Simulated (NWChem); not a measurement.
Molecule: InH₄SO₂Cl; SMILES of its parts S.[OH][In]([OH])[Cl]

```xyz
9

In    -0.3103    -0.1942    -0.0106
Cl     0.9203    -2.2007     0.0285
O     -1.1698     0.5012     1.6626
H     -1.2544    -0.1659     2.3528
O     -1.0189     0.5249    -1.7445
H     -1.0693    -0.1377    -2.4423
S      1.1743     2.1339     0.0481
H      0.3442     2.4281    -0.9844
H      0.2578     2.4500     0.9969
```
Atoms are numbered in this order, from 1.

All runs: NWChem. Structure relaxed at the PBE0/def2-SVP (def2 core potentials past Kr) level. Not confirmed as a minimum by frequencies.

Task: Estimate the computed values for PBE0/3-21G, non-relativistic. Quantities: highest occupied level (eV); orbital gap (eV); dipole (D).

Result: 
```json
{
 "highest occupied level (eV)": "-7.60",
 "orbital gap (eV)": "6.29",
 "dipole (D)": "2.36"
}
```
